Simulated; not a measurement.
Results of a calculation; reference values are marked as such.
Correlation energies from several functionals, in hartree. Species: Cu [Ar] 3d10 4s1; Br2+ [Ar] 3d10 4s2 4p3; C2+ [He] 2s2; Bh [Rn] 5f14 6d5 7s2; P3+ [Ne] 3s2. Level of theory: non-relativistic Kohn-Sham, r2SCAN, spin-polarised, spherical densities, point nucleus; meta-GGA in the generalised Kohn-Sham scheme (a radial shooting solver on a logarithmic mesh with Libxc functionals). Every spin shell is full or empty, so the densities are truly spherical. Functionals are evaluated on that one density, not self-consistently.

functional       Cu     Br2+        C2+       Bh       P3+
PW92        -2.5449  -3.0379   -0.27396  -11.541   -1.0004
VWN5        -2.5572  -3.0525   -0.27511  -11.586   -1.0052
PZ          -2.5400  -3.0319   -0.27371  -11.552  -0.99840
PBE         -1.3434  -1.6104  -0.096318  -6.9797  -0.44215
PW91        -1.4583  -1.7521   -0.10905  -7.4608  -0.49205
AM05        -2.3420  -2.8086   -0.24036  -10.945  -0.90146
OP (B88)    -1.3190  -1.5434   -0.12170  -5.8161  -0.49169
TPSS        -1.3460  -1.6137  -0.097988  -6.9725  -0.44687
SCAN        -1.3647  -1.6139  -0.095894  -7.0461  -0.44669
r2SCAN      -1.3718  -1.6264  -0.096168  -7.0476  -0.45061
B95         -1.5999  -1.9436   -0.11666  -8.7246  -0.53713

Run times: 5 timed runs behind this took 0.13 to 0.53 s of wall time each (median 0.24 s), on one thread (processor not recorded).
